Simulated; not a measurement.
`[CH3][Zn][O][Si](C)(C)C` + `[SiH3]N[SiH3]` → `[CH3][Zn][N]([SiH3])[SiH3]` + `C[Si](C)(C)O`  (ligand exchange at a Zn–O bond)

Program: an electronic-structure code. Geometries: PBE0-D4/def2-TZVP. ΔE: electronic, gas phase. CBS: MP2 limit from def2 TZ/QZ plus the TZ coupled-cluster correction, frozen cores. This one scheme is used for every species. DFT in def2-TZVPP. Scalar relativity is left out up to krypton. One conformer a species, not always the lowest.

```json
{"species": "`[CH3][Zn][O][Si](C)(C)C`", "B97M-V energy (Eh)": "-2303.53833"}
{"species": "`[SiH3]N[SiH3]`", "B97M-V energy (Eh)": "-637.86574"}
{"species": "`[CH3][Zn][N]([SiH3])[SiH3]`", "B97M-V energy (Eh)": "-2456.24999"}
{"species": "`C[Si](C)(C)O`", "B97M-V energy (Eh)": "-485.14552"}
```

Question: Work out ΔE.

Answer: ΔE = (-2456.24999) + (-485.14552) − (-2303.53833) − (-637.86574) = 0.00856 Eh = +0.23 eV. CCSD(T)/CBS gives +0.22 eV.

Largest T1 diagnostic among the species: 0.014.

The D4 term adds −0.04 eV with B3LYP and −0.02 eV with PBE0; it sums over pairs of atoms, weighted by their polarisabilities, and B3LYP, whose exchange is more repulsive, gets the larger term. Leaving LDA and LC-ωPBE aside and taking each functional with its dispersion term where it has one, the values, not all of them listed here, spread over 0.12 eV, from revPBE-D4 to CAM-B3LYP-D4. LDA lies −0.04 eV from PBE without D4. In def2-TZVPP, CCSD(T) changes the Hartree–Fock value by −0.13 eV (the triples alone add −0.03 eV) and MP2 changes it by −0.15 eV.

B3LYP here is the variant with VWN-RPA as its local correlation; programs differ in this.

Wall times of runs on species here (10 to 19 atoms): revPBE-D4/def2-TZVPP single point (4 runs), 2.6 to 6.5 s each on 2 threads, plus one NVIDIA H100 GPU for 2 of the runs; PBE0-D4/def2-TZVP vibrational analysis (3 runs), 2 to 2.8 min each on 2 threads, plus one NVIDIA H100 GPU for 2 of the runs. The processor was AMD EPYC 7R13 (where recorded). Some hosts and some GPUs were shared, so the times are rough. The program was a development build.
